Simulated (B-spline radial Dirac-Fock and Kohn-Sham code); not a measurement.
# Cf⁴⁵⁺: L2-M45M45 lines in intermediate coupling

System: Cf⁴⁵⁺ in the configuration [Kr] 4d10 4f7.

Input of the calculation (task.json; shells as n, l, electrons):

```json
{"items": [{
  "Z": 98,
  "q": 45,
  "cfg": [[1, 0, 2], [2, 0, 2], [2, 1, 6], [3, 0, 2], [3, 1, 6], [3, 2, 10], [4, 0, 2], [4, 1, 6], [4, 2, 10], [4, 3, 7]],
  "A": 251,
  "rrms": 5.8435,
  "do": ["binding", "quiet", "double"]
}]}
```

Command: `python xray_run.py task.json out`

These are calculated numbers from a radial B-spline solver; the model is relaxed Dirac-Fock hole states (ΔSCF) with Breit and QED corrections and a finite nucleus. The two-hole levels come from diagonalising the Coulomb interaction among the jj configurations; intensities are independent-particle Coulomb rates. Kinetic energies are from the vacuum level. No correlation. Open outer shells are spectators and are not coupled to the holes.

```tsv
kinetic energy (eV)	J	leading jj holes (weight)	leading LS term (weight)	intensity (%)
14082.8	0	M4M4 (1.00)	³P0 (0.56)	1.8
14116.0	2	M4M4 (1.00)	³F2 (0.64)	17.8
14344.6	4	M4M5 (1.00)	¹G4 (0.83)	67.4
14345.7	1	M4M5 (1.00)	³P1 (1.00)	1.0
14352.0	2	M4M5 (1.00)	³P2 (0.51)	1.3
14365.6	3	M4M5 (1.00)	³F3 (1.00)	8.3
14563.0	0	M5M5 (1.00)	¹S0 (0.56)	0.1
14591.5	2	M5M5 (1.00)	¹D2 (0.49)	1.5
14603.3	4	M5M5 (1.00)	³F4 (0.83)	0.7
```

The strongest line, by its leading LS label ¹G4, lies at 14344.6 eV. The mean weight of the leading component is 1.00 in jj and 0.71 in LS coupling, so jj labels describe these levels better.
